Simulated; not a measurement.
Results of a calculation; reference values are marked as such.
Neutral radium, 88 electrons, occupied as [Rn] 7s1 7p1 (not the ground configuration). Code: a radial shooting solver on a logarithmic mesh with Libxc functionals. Model: scalar-relativistic Kohn-Sham, BP86, spin-polarised, spherical densities, point nucleus; open shells are filled with parallel spins first (spin-orbit coupling, left out, can overturn this in heavy ions).

Unscreened Slater integrals over Kohn-Sham orbitals (hartree). They are taken over the spin-up orbitals. Empty in this configuration: 6d.

integral,value
"F0(7p,7p)",0.14329
"F2(7p,7p)",0.078792
"F0(7p,7s)",0.16194
"G1(7p,7s)",0.089397
"F0(7p,6p)",0.18112
"F2(7p,6p)",0.038676
"G0(7p,6p)",0.0067586
"G2(7p,6p)",0.0091766
"F0(7p,6s)",0.18397
"G1(7p,6s)",0.012077
"F0(7p,6d)",0.16628
"F2(7p,6d)",0.070208
"G1(7p,6d)",0.059497
"G3(7p,6d)",0.040788
"F0(7s,7s)",0.19646
"F0(7s,6p)",0.24160
"G1(7s,6p)",0.023759
"F0(7s,6s)",0.24715
"G0(7s,6s)",0.0094576
"F0(7s,6d)",0.20777
"G2(7s,6d)",0.090932
"F0(6p,6p)",0.43031
"F2(6p,6p)",0.23421
"F0(6p,6s)",0.47301
"G1(6p,6s)",0.29330
"F0(6p,6d)",0.28176
"F2(6p,6d)",0.11442
"G1(6p,6d)",0.11154
"G3(6p,6d)",0.069053
"F0(6s,6s)",0.53764
"F0(6s,6d)",0.29091
"G2(6s,6d)",0.047502
"F0(6d,6d)",0.22627
"F2(6d,6d)",0.11403
"F4(6d,6d)",0.073699

Derived for the open shells (J is the average intra-shell exchange parameter used in DFT+U). 7p: J = F2/5 = 0.01576 hartree.

The run behind this took 0.38 s (wall time) on one thread of Intel Xeon Platinum 8488C. The host was shared, so the time is rough.
